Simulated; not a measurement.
Cf94+, 4 electrons, occupied as [He] 2s2 (the NIST ground configuration).

All-electron calculation, scalar-relativistic Kohn-Sham, r2SCAN, spin-polarised, spherical densities, finite nucleus; meta-GGA in the generalised Kohn-Sham scheme; Fermi nuclear charge, rms radius 5.84 fm (estimated from 0.836 A^(1/3) + 0.57 fm). Program: a radial shooting solver on a logarithmic mesh with Libxc functionals.

Energy parts (eV):
| part | energy |
|---|---|
| total | -381465.72 |
| kinetic | 531088.51 |
| electron-nucleus | -917794.23 |
| Hartree | 8057.27 |
| exchange-correlation | -2817.28 |

Orbitals (lengths in bohr, moments of r in powers of bohr; r(max) is where P^2 peaks; r(90%) holds 90 % of the orbital's charge):
orbital  occ.  eigenvalue (eV)    r(max)  r(90%)      <r>      <r^2>
1s          2        -149299.0  0.007198  0.0230  0.01235  0.0002162
2s          2        -37897.25   0.04280  0.0786  0.05033   0.003015

The highest occupied level is 2s at -37897 eV. Summed over all electrons, <r^2> = 0.006463 bohr^2, which gives a Langevin (diamagnetic) susceptibility term of -0.00512 x 10^-6 cm^3/mol.

The run behind this took 0.05 s on one thread (processor not recorded).
